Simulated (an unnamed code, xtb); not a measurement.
Relative energy of two structures of CH3F3InN

Structure a is a singlet given by its coordinates and structure b is `F/C=[NH+]/[InH-]([F])[F]`, a singlet. Both are gas-phase species (loosely bound parts included), relaxed with PBE0-D3(BJ)/def2-SVP; the shapes shown needn't be the lowest conformers.

a (Å):

```yaml
atoms:
  - { symbol: C, position_ang: [-1.0272, 0.2827, 1.6788] }
  - { symbol: F, position_ang: [1.6831, 1.7710, 2.6244] }
  - { symbol: F, position_ang: [-2.2980, 0.1391, 1.9998] }
  - { symbol: F, position_ang: [1.7236, -0.4516, 2.2693] }
  - { symbol: In, position_ang: [1.9595, 1.3587, 0.4734] }
  - { symbol: N, position_ang: [-0.6338, 0.9840, 0.7150] }
  - { symbol: H, position_ang: [1.7163, 0.5292, 2.6580] }
  - { symbol: H, position_ang: [-1.3946, 1.4406, 0.2056] }
  - { symbol: H, position_ang: [-0.3354, -0.2781, 2.3203] }
```

Close contacts (Å): C1–F3 1.32, C1–N6 1.26, F2–In5 2.21, F4–In5 2.56, In5–N6 2.63, C1–H9 1.10, F4–H7 1.06, In5–H7 2.35, N6–H8 1.02.

b (Å):

```yaml
atoms:
  - { symbol: C, position_ang: [-1.1720, -0.0368, 2.1340] }
  - { symbol: F, position_ang: [-0.8618, -1.2892, 2.3422] }
  - { symbol: F, position_ang: [-0.6140, 2.6062, 1.5305] }
  - { symbol: F, position_ang: [-2.7189, 3.1225, 3.8709] }
  - { symbol: In, position_ang: [-2.5637, 2.7003, 1.9588] }
  - { symbol: N, position_ang: [-2.3517, 0.3979, 2.2382] }
  - { symbol: H, position_ang: [-0.3448, 0.6361, 1.8606] }
  - { symbol: H, position_ang: [-3.0505, -0.2949, 2.5139] }
  - { symbol: H, position_ang: [-3.7235, 3.1064, 0.7810] }
```

Q: Estimate which is lower in electronic energy at CCSD(T)/def2-SVP + ΔMP2/def2-TZVPP, and by roughly how much.

A: The CCSD(T)/def2-SVP + ΔMP2/def2-TZVPP calculation puts structure a lower, by 50.6 kJ/mol.

Level by level:

```
                             level              geometry  E(b) − E(a) (kJ/mol)  departure from the last row (kJ/mol)  job, with rough time for the two
              PBE0-D3(BJ)/def2-SVP  PBE0-D3(BJ)/def2-SVP                   +65.8                                 +15.2             optimisation, 2.2 min
                       HF/def2-SVP  PBE0-D3(BJ)/def2-SVP                    +6.9                                 −43.7           part of the CCSD(T) run
                      MP2/def2-SVP  PBE0-D3(BJ)/def2-SVP                   +21.7                                 −28.9           part of the CCSD(T) run
                  CCSD(T)/def2-SVP  PBE0-D3(BJ)/def2-SVP                   +32.8                                 −17.8                      single point
CCSD(T)/def2-SVP + ΔMP2/def2-TZVPP  PBE0-D3(BJ)/def2-SVP                   +50.6                                                      single point, 78 s
```

None of the levels shown reverses the order. The largest departure from CCSD(T)/def2-SVP + ΔMP2/def2-TZVPP is that of HF/def2-SVP, 43.7 kJ/mol. Levels run at GFN2-xTB geometries aren't shown. The last row adds to CCSD(T) the change of the MP2 difference between the two basis sets, here +17.8 kJ/mol, a large step that makes the value less sure.

With harmonic frequencies from PBE0-D3(BJ)/def2-SVP (ideal gas, rigid rotor, one conformer each, 298.15 K, 1 atm): on the last row, ΔE + ΔZPE = +44.1 kJ/mol. A mode under 50 cm⁻¹ makes harmonic enthalpies and free energies unreliable, so none is given.

The correlated steps freeze 9 core orbitals; the filled d shell of In is correlated, in a basis made for valence electrons. Atoms past krypton carry core potentials in the def2 sets and no spin–orbit term is included. Run with the unnamed code; the last row on 2 threads of Arm Neoverse V1 on a shared host.

Timing: on 2 threads of Arm Neoverse V1. The machines were shared, and the unnamed code was a development build.
